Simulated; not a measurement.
Consider the formal loss of a carbene: `C[C@H]1[SiH2][C@@H]1Cl` → `ClC1C[SiH2]1` + `[CH2]` (triplet).

Isolated molecules relaxed with PBE0-D4/def2-TZVP; ΔE leaves out vibrations. CCSD(T)/CBS adds triple-zeta CCSD(T) − MP2 to the extrapolated MP2 energy (def2 sets, frozen cores). This one scheme is used for every species. Functionals use def2-TZVPP. B3LYP here is the variant with VWN-RPA as its local correlation; programs differ in this. Triplets are unrestricted, without spin–orbit coupling.

`C[C@H]1[SiH2][C@@H]1Cl`:

Cartesian coordinates in Å:
```
C 0.971 -0.928 0.858
C 0.470 -0.037 -0.250
Si -1.216 -0.096 -1.035
C -0.442 1.135 0.118
Cl 0.052 2.755 -0.366
H 1.413 -1.842 0.457
H 0.162 -1.226 1.530
H 1.731 -0.418 1.459
H 1.237 0.258 -0.964
H -1.343 0.253 -2.463
H -2.263 -0.992 -0.496
H -0.772 1.138 1.153
```

`ClC1C[SiH2]1`:

```xyz
9

Cl    1.963   -1.226   -0.520
C     0.668   -0.465    0.399
C    -0.754   -0.592   -0.158
Si   -0.102    1.142   -0.115
H     0.775   -0.689    1.454
H    -0.823   -1.057   -1.137
H    -1.510   -0.948    0.534
H     0.336    1.750   -1.386
H    -0.553    2.086    0.929
```

`[CH2]` (triplet):

Z-matrix (Å, degrees):
```
C
H 1 1.079
H 1 1.079 2 134.9
```

Is it downhill or uphill in electronic energy at CCSD(T)/CBS, and by how much? (An estimate is asked.)

The calculation gave: Uphill: ΔE = +437.5 kJ/mol.

What do these levels give: LDA (SPW92), PBE-D4, PBE0-D4, BHLYP-D4, CAM-B3LYP-D4, B3LYP? (An estimate is asked.)

The program gave: LDA (SPW92) 510.8, PBE-D4 444.2, PBE0-D4 435.2, BHLYP-D4 417.9, CAM-B3LYP-D4 433.4, B3LYP 418.2 kJ/mol.

Largest T1 diagnostic among the species: 0.011.

At CCSD(T), def2-SVP lies −13.0 kJ/mol from the extrapolated value and def2-TZVPP −11.0 kJ/mol. From r2SCAN to r2SCAN0 (25 % exact exchange), in def2-TZVPP and without D4, ΔE moves by −4.3 kJ/mol.

Wall-clock times of runs on species here (3 to 12 atoms): CCSD(T)/def2-SVP single point (3 runs), 0.46 to 6.5 s each; BHLYP-D4/def2-TZVPP single point (3 runs), 0.41 to 4.5 s each; PBE0-D4/def2-TZVPP single point (3 runs), 0.5 to 4.1 s each; B3LYP-D4/def2-TZVPP single point (3 runs), 0.66 to 7 s each; PBE0-D4/def2-TZVP relaxation (3 runs), 2.4 to 41 s each; PBE0-D4/def2-TZVP vibrational analysis (3 runs), 1.9 s to 11 min each. They ran on 2 to 4 threads of AMD EPYC 7R13 or Intel Xeon 6975P-C (where recorded). Some hosts were shared, so the times are rough. The program was a development build.
